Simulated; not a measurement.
Born–Oppenheimer molecular dynamics of F₂H₇NSi₂ (12 atoms, charge 0, multiplicity 1). It starts from a rough guess of a transition structure, not a stationary point.

Method: UHF/STO-3G.

| Item | Value |
| --- | --- |
| ensemble | NVE (velocity Verlet) |
| time step | 0.5 fs |
| steps asked | 150 |
| starting velocities drawn for | 600 K |
| seed | 816676 |

First frame:

```xyz
12
Properties=species:S:1:pos:R:3
Si -0.664 0.886 0.566
Si 0.669 -1.333 0.735
F -2.144 0.737 -0.053
F -0.185 2.417 0.369
H -1.014 1.010 1.981
H 0.486 -0.529 -0.952
N 0.007 0.616 -1.436
H 0.837 -1.453 2.180
H -0.100 -2.518 0.327
H 2.039 -1.559 0.221
H 0.756 1.214 -1.769
H -0.686 0.513 -2.169
```

Question: What does the run give?

Answer: All steps were run.

| Quantity | Value |
| --- | --- |
| steps done | 150 |
| time covered | 75 fs |
| mean temperature over the second half | 2111 K |
| spread of the potential energy over the second half | 46.1 meV per atom |
| mean potential energy of the second half above the start | -163.9 meV per atom |

The conserved energy wandered by up to 5.4 meV per atom (net -1.9 meV per atom), which is poor conservation. The system heated up, since it started high on the potential surface and ran downhill. A run of 0.075 ps of so small a system gives no equilibrium averages. The orbitals stay closed-shell, which can raise the energy where a bond breaks towards radicals; this wasn't checked here. Limits of this set-up: minimal basis.

Question: What happens to the structure?

Answer: The step under study would form Si1–N7, Si2–H6 and break Si1–Si2, H6–N7. These pairs go: Si1–N7 2.13 → 4.17 Å, Si2–H6 1.88 → 5.11 Å, Si1–Si2 2.59 → 2.19 Å, H6–N7 1.33 → 1.07 Å. In the last frame they stand as before the step (other bonds may differ from the relaxed reactants and products). It ends as F2H4Si2 + H3N. Pairs count as bonded within 1.25 times the sum of covalent radii (0.12 Å more for H–H). The details hang on the random start.

Question: How do temperature and energy run in time?

Answer: 
| time (fs) | T (K) | potential energy less start (eV) | conserved less start (meV/atom) |
| --- | --- | --- | --- |
| 0.0 | 600 | 0.000 | 0.00 |
| 2.5 | 1501 | -1.183 | -1.45 |
| 5.0 | 885 | -0.340 | 2.32 |
| 7.5 | 1662 | -1.379 | -0.52 |
| 10.0 | 1168 | -0.732 | 0.20 |
| 12.5 | 2733 | -2.810 | -4.45 |
| 15.0 | 2542 | -2.559 | -4.07 |
| 17.5 | 1951 | -1.748 | -0.13 |
| 20.0 | 2222 | -2.103 | -0.52 |
| 22.5 | 1832 | -1.570 | 1.84 |
| 25.0 | 2576 | -2.567 | -1.05 |
| 27.5 | 1751 | -1.489 | -0.07 |
| 30.0 | 2763 | -2.831 | -2.95 |
| 32.5 | 2723 | -2.782 | -3.19 |
| 35.0 | 2540 | -2.527 | -1.63 |
| 37.5 | 2152 | -2.010 | -0.25 |
| 40.0 | 2396 | -2.327 | -0.49 |
| 42.5 | 2544 | -2.519 | -0.50 |
| 45.0 | 2102 | -1.946 | -0.35 |
| 47.5 | 2193 | -2.075 | -1.33 |
| 50.0 | 2168 | -2.065 | -3.21 |
| 52.5 | 2521 | -2.526 | -3.50 |
| 55.0 | 1484 | -1.141 | 0.11 |
| 57.5 | 2540 | -2.533 | -2.15 |
| 60.0 | 1598 | -1.271 | 1.59 |
| 62.5 | 2102 | -1.953 | -0.90 |
| 65.0 | 1528 | -1.198 | 0.16 |
| 67.5 | 2442 | -2.429 | -4.04 |
| 70.0 | 2555 | -2.578 | -4.28 |
| 72.5 | 1452 | -1.096 | 0.51 |
| 75.0 | 2537 | -2.527 | -1.92 |

Time of the run: 4.2 min on 1 thread of Arm Neoverse N1, with other jobs on the host, peak memory 0.11 GiB.
